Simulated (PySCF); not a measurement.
B(AsH2)2(F) (As2BFH4), SMILES FB([AsH2])[AsH2]. Heavy atoms are numbered as in [B:1]([AsH2:2])([AsH2:5])[F:8]. Hydrogens are named by the atom that carries them.

Geometry optimised at B3LYP-D3(BJ)/def2-SVP. This is a generated structure with no PubChem entry under its InChIKey; it may be hypothetical.

All values below come from PBE/def2-TZVP (PySCF).

ESP charges are fitted to the potential on shells at 1.4 to 2.0 van der Waals radii. Atomic charges (e), one atom of each kind:

| atom | IAO | Mulliken | meta-Löwdin | ESP fit | Löwdin |
|---|---|---|---|---|---|
| B1 | 0.13 | 0.18 | 0.15 | 0.24 | … |
| As2 (AsH2) | 0.07 | -0.13 | 0.01 | -0.17 | … |
| H on As2 | 0.00 | 0.06 | 0.02 | 0.06 | … |
| F8 | -0.26 | -0.16 | -0.24 | -0.13 | … |

Q: What belongs in the gaps? (An estimate is asked for; the answer gives what the named calculation found.)

A: 
- B1, Löwdin: -1.15
- As2 (AsH2), Löwdin: 0.37
- H on As2, Löwdin: 0.01
- F8, Löwdin: 0.35

Computed Mayer and Wiberg (Löwdin basis) orders of the bonds:
| bond | Mayer | Wiberg |
|---|---|---|
| B1–As2 | 1.11 | 1.54 |
| B1–As5 | 1.11 | 1.54 |
| B1–F8 | 1.26 | 2.15 |
